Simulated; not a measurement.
Reactions of C2H8BN (`CBCN`).

Gas-phase electronic energies from the program, PBE0-D4/def2-TZVP geometries. CBS: MP2 limit from def2 TZ/QZ plus the TZ coupled-cluster correction, frozen cores. This one scheme is used for every species. Functionals use def2-TZVPP. B3LYP here is the variant with VWN-RPA as its local correlation; programs differ in this. For Se outer-core shells are correlated without core-valence functions, which leaves a few kJ/mol of doubt a bond. Scalar relativity is left out up to krypton. Each species was taken in one conformer, which may not be the lowest.

```csv
reaction,ωB97M-V (eV),B3LYP-D4 (eV),PBE-D4 (eV)
`CBCN` + `BO[SiH]([SiH3])Cl` → `CB[SiH]([SiH3])Cl` + `BOCN`,1.54,1.47,1.27
`CBCN` + `CB(O)CN` → `CB(C)CN` + `NCBO`,-0.21,-0.21,-0.24
`CBCN` + `[AlH3]` → `C[BH][AlH2]` + CH₃NH₂,0.44,0.39,0.32
`CBCN` + `N[SiH](N)[SiH3]` → `CB[SiH](N)N` + `NC[SiH3]`,0.44,0.46,0.50
`CBCN` + `BS[SiH3]` → `BS[SiH2]BC` + CH₃NH₂,0.25,0.17,0.11
`CBCN` + H–F → `NCBF` + CH₄,-1.57,-1.60,-1.50
`CBCN` + `C[CH2][AlH2]` → `NCC[CH2][AlH2]` + `BC`,0.37,0.40,0.37
`CBCN` + `NC=[Se]` → `CBNC=[Se]` + CH₃NH₂,-1.15,-1.20,-1.14
`CBCN` + `N[SiH]1C=N1` → `CB[Si]1(N)C=N1` + CH₃NH₂,0.17,0.03,-0.09
```

(1) Give the CCSD(T)/CBS values in the same order. (Best estimate.)

Largest T1 diagnostic: 0.018, for `CB[Si]1(N)C=N1`.

Answers

(1) The calculation gave: 1.54, -0.21, 0.38, 0.43, 0.19, -1.49, 0.36, -1.24, 0.10 eV.

Wall times of runs on species here (2 to 15 atoms): PBE-D4/def2-TZVPP single point (25 runs), 0.2 to 5.5 s each; B3LYP-D4/def2-TZVPP single point (25 runs), 0.25 to 11 s each; PBE0-D4/def2-TZVP relaxation (25 runs), 0.76 s to 2 min each; PBE0-D4/def2-TZVP vibrational analysis (18 runs), 1.2 s to 9.6 min each. They ran on 2 to 4 threads of various AMD EPYC and Arm Neoverse processors (where recorded). Some hosts were shared, and the program was a development build.
